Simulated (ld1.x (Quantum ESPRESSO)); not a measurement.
Varying the TM potential for Pa

Base potential:

- Element: Pa
- Generator: ld1.x (Quantum ESPRESSO) 7.5
- Type: norm-conserving Troullier–Martins (Kleinman–Bylander form)
- Functional: Wu–Cohen
- Relativity: scalar-relativistic
- Frozen core: [Xe] 4f14 5d10 6s2
- Valence charge: 11
- Reference configuration: 5f2 6p6 6d1 7s2 7p0
- Partial waves: 7s (bound): rc 2.75 bohr; 6d (bound): rc 2.65 bohr; 5f (bound): rc 1.90 bohr; 6p (bound): rc 2.45 bohr
- Local potential: the p channel
- Core correction: a·sin(br)/r model core, default radius (core density twice the valence density)

Cutoffs, loose and tight: the cutoffs (Ry, on a coarse ladder) from which the occupation-weighted sum of valence levels, in a spherical-Bessel basis at the reference potential, stays within 10 and 1 mRy of its value at 400 Ry. They do not see the model core or the augmentation charge, which bear on the density cutoff. Test errors are all-electron minus pseudo excitation energies from the reference, over the configurations 5f2 6p6 6d1 7s1 7p0; 5f2 6p6 6d1 7s0 7p0; 5f2 6p6 6d0 7s0 7p0; 5f2 6p6 6d0 7s2 7p1; 5f2 6p6 6d1 7s1 7p1; 5f2 6p6 6d1.5 7s1.5 7p0; 5f2 6p6 6d2 7s0 7p0. A dash means not determined; rows that change the core or the reference have their own tests. The largest error is taken over the tests solved by every variant that gives reliable tests at all: 5f2 6p6 6d0 7s0 7p0; 5f2 6p6 6d1 7s0 7p0; 5f2 6p6 6d1 7s1 7p0; 5f2 6p6 6d1.5 7s1.5 7p0; 5f2 6p6 6d2 7s0 7p0.

A true bound ghost makes a file unfit for plane-wave use even where its test errors are small: the radial tests pick states by their node count and pass the ghost by. Where a test does run into it, the solver fails or the error is huge.

```csv
change,outcome,"cutoff, loose","cutoff, tight",bound ghosts,largest test error (meV)
base,generated,80 Ry,90 Ry,s,-29
wave 5f (bound): rc 1.90 bohr becomes 5f (bound): rc 1.54 bohr,generated,90 Ry,110 Ry,s,-29
wave 5f (bound): rc 1.90 bohr becomes 5f (bound): rc 1.70 bohr,generated,80 Ry,100 Ry,s,-29
wave 5f (bound): rc 1.90 bohr becomes 5f (bound): rc 2.34 bohr,generated,55 Ry,70 Ry,s,-27
wave 5f (bound): rc 1.90 bohr becomes 5f (bound): rc 2.58 bohr,generated,50 Ry,60 Ry,s,-26
wave 5f (bound): rc 1.90 bohr becomes 5f (bound): rc 2.82 bohr,generated,45 Ry,50 Ry,s,-24
```

Task: What comes out with this change to the base: wave 5f (bound): rc 1.90 bohr becomes 5f (bound): rc 1.28 bohr?

Result: outcome: generated; cutoff, loose: 110 Ry; cutoff, tight: 140 Ry; bound ghosts: s; largest test error (meV): -29.

Task: What comes out with this change to the base: wave 5f (bound): rc 1.90 bohr becomes 5f (bound): rc 2.20 bohr?

Result: outcome: generated; cutoff, loose: 60 Ry; cutoff, tight: 70 Ry; bound ghosts: s; largest test error (meV): -28.

Reading the sweep of the f radius (base included, trends over the rows without a ghost): Bound ghosts are found at 1.28, 1.54, 1.7, 1.9, 2.2, 2.34, 2.58, 2.82 bohr. Every judged row has one, so this setting neither creates nor removes them.

Time and hardware: 8 timed runs behind this took 2.2 s of wall time each, on one thread (processor not recorded).
